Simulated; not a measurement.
C12H8I2⁻ (relaxed from a model of dibenziodolium iodide, whose bonding it doesn't keep). Total charge -1; doublet. Geometry r2SCAN-D4/def2-SVP; atoms count from 1.

```tsv
atom	x (Å)	y (Å)	z (Å)
I1	-1.491	-1.374	-3.431
C2	-2.603	2.291	0.868
C3	-2.186	2.077	-0.448
C4	-1.170	1.164	-0.718
C5	-0.525	0.431	0.303
C6	-0.997	0.644	1.612
C7	-2.013	1.562	1.903
I8	-0.317	-0.518	3.280
C9	0.453	-1.336	-1.195
C10	1.491	-2.180	-1.577
C11	2.701	-2.166	-0.868
C12	2.867	-1.284	0.208
C13	1.818	-0.446	0.591
C14	0.581	-0.481	-0.093
H15	-3.400	3.006	1.097
H16	-2.658	2.614	-1.276
H17	-0.859	0.962	-1.749
H18	-2.354	1.690	2.933
H19	1.358	-2.841	-2.441
H20	3.523	-2.830	-1.164
H21	3.819	-1.242	0.747
H22	1.963	0.257	1.418
```

In the def2 sets I takes a core potential; there is no spin–orbit coupling. In the doublet geometry the species has come apart into loosely held pieces.

Question: Estimate the Mulliken populations from the PBE0/def2-SVP orbitals of the program.

Answer: 
| atom | charge (e) | spin (α − β) |
| --- | --- | --- |
| I1 | -0.66 | 0.29 |
| C2 | -0.02 | -0.01 |
| C3 | -0.02 | 0.00 |
| C4 | 0.03 | -0.01 |
| C5 | 0.05 | 0.02 |
| C6 | -0.19 | -0.01 |
| C7 | 0.00 | 0.00 |
| I8 | -0.01 | 0.00 |
| C9 | 0.02 | 0.75 |
| C10 | -0.05 | -0.07 |
| C11 | -0.02 | 0.05 |
| C12 | -0.05 | -0.04 |
| C13 | 0.00 | 0.05 |
| C14 | -0.13 | -0.06 |
| H15 | 0.00 | 0.00 |
| H16 | 0.01 | 0.00 |
| H17 | 0.04 | 0.00 |
| H18 | 0.01 | 0.00 |
| H19 | 0.01 | 0.02 |
| H20 | -0.01 | 0.01 |
| H21 | -0.01 | 0.00 |
| H22 | 0.00 | 0.01 |
Mulliken values and Mayer orders depend strongly on the basis.

Question: Where does the spin sit?

Answer: Summed by element: I 0.29, C 0.67, H 0.04, of 1 unpaired in all. Largest on single atoms: C9 0.75, I1 0.29, C10 -0.07.

Question: And the Mayer bond orders between bonded heavy atoms (over 0.3)?

Answer: C2–C3 1.36 (1.40 Å); C2–C7 1.41 (1.40 Å); C3–C4 1.40 (1.39 Å); C4–C5 1.40 (1.41 Å); C5–C6 1.42 (1.41 Å); C5–C14 0.99 (1.49 Å); C6–C7 1.39 (1.40 Å); C6–I8 1.00 (2.14 Å); C9–C10 1.42 (1.39 Å); C9–C14 1.42 (1.40 Å); C10–C11 1.39 (1.40 Å); C11–C12 1.38 (1.40 Å); C12–C13 1.42 (1.40 Å); C13–C14 1.36 (1.41 Å). Values over 0.3 also appear between atoms too far apart for a bond (I1–C9 0.35 at 2.96 Å); they arise where an orbital or an unpaired electron spreads over both atoms.
